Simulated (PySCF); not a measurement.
Computed structure and properties of [Hf(NC)2]2+

System: [Hf(NC)2]2+ (singlet); start: template (C2v). Method: PySCF 2.14.0, RKS PBE0, Hf def2-SVP with ECP60, N def2-SVP, C def2-SVP; non-relativistic Hamiltonian with scalar-relativistic core potentials where named; density fitting; no spin-orbit coupling.

Input of the relaxation:

```python
mol = gto.M(atom='''
Hf     0.00000     0.00000    -0.24068
N      1.90150    -0.00000     0.61032
C      2.97850    -0.00000     1.09232
N     -1.90150     0.00000     0.61032
C     -2.97850     0.00000     1.09232''',
    basis={'Hf': 'def2-SVP', 'N': 'def2-SVP', 'C': 'def2-SVP'},
    ecp={'Hf': 'def2-SVP'},
    charge=2, spin=0)
mf = dft.RKS(mol, xc='PBE0')
mf.grids.atom_grid = (50, 194)
mf = mf.density_fit()  # fitting sets: Hf def2-universal-JKFIT, N def2-universal-JKFIT, C def2-universal-JKFIT
mf.conv_tol = 1e-08; mf.max_cycle = 55
mf.kernel(dm0)  # dm0: converged density of the start geometry
# quasi-Newton relaxation in Cartesian coordinates to a largest gradient under 0.00045 Eh/bohr, steps kept in the point group
```

Run from Python with OMP_NUM_THREADS=2; the lines above give its settings. Where DIIS fails, smearing, a level shift and second-order steps follow.
It took 24 s on 2 threads of Intel(R) Xeon(R) 6975P-C (Granite Rapids) (shared host), from the converged density of the start.

Course of the relaxation:

| step | energy above end (eV) | largest force component within the symmetry (eV/Å) |
| --- | --- | --- |
| 0 | 1.1944 | 7.296 |
| 1 | 0.6058 | 2.741 |
| 2 | 0.3260 | 1.021 |
| 3 | 0.1295 | 0.989 |
| 4 | 0.0356 | 0.384 |
| 5 | 0.0230 | 0.306 |
| 6 | 0.0198 | 0.291 |
| 7 | 0.0068 | 0.384 |
| 8 | 0.0016 | 0.134 |
| 9 | 0.0006 | 0.151 |
| 10 | 0.0002 | 0.094 |
| 11 | 0.0000 | 0.003 |

Relaxed geometry (C2v):

```xyz
5

Hf    0.0000    0.0000   -0.6554
N     1.4934    0.0000    0.5480
C     2.4144    0.0000    1.3620
N    -1.4934    0.0000    0.5480
C    -2.4144    0.0000    1.3620
```

```
    contact      Å
Hf1–N2 (NC)  1.918
Hf1–N4 (NC)  1.918
```

On the finer grid (75, 302):

| Property | Result |
| --- | --- |
| HOMO | -19.05 eV |
| LUMO | -15.63 eV |
| Dipole about the centre of mass | 3.69 D |
| Set of Mulliken populations of Hf1 outside the core potential | s 2.25, p 6.09, d 1.64, f 0.10 |
| D3(BJ) dispersion energy (not in the energies) | -0.136 eV |

```json
{"atom": "Hf1", "Mulliken (e)": "1.92", "Löwdin (e)": "1.46", "spin (e)": "0.00"}
{"atom": "N2", "Mulliken (e)": "-0.28", "Löwdin (e)": "-0.10", "spin (e)": "0.00"}
{"atom": "C3", "Mulliken (e)": "0.32", "Löwdin (e)": "0.37", "spin (e)": "0.00"}
{"atom": "N4", "Mulliken (e)": "-0.28", "Löwdin (e)": "-0.10", "spin (e)": "0.00"}
{"atom": "C5", "Mulliken (e)": "0.32", "Löwdin (e)": "0.37", "spin (e)": "0.00"}
```

On the grid (50, 194), as all that follows. Harmonic modes: a minimum; lowest 88 cm⁻¹ (negative: unstable), highest 1937 cm⁻¹, zero-point energy 0.368 eV.

Taking off one NC (charge -1, singlet; the rest: singlet) in vacuum, both parts rigid, costs 22.76 eV; the small basis without counterpoise inflates it. Most of it is the attraction of opposite charges; other ways to part are cheaper, and one spin state was tried for the rest.

Rigid scan of NC along the line from its metal:

```csv
distance to N2 (Å),energy (eV)
1.62,2.257
1.72,0.854
1.82,0.182
1.92,0.000
2.02,0.136
2.12,0.471
2.32,1.429
```

One start shape was tried, so this needn't be the lowest isomer.
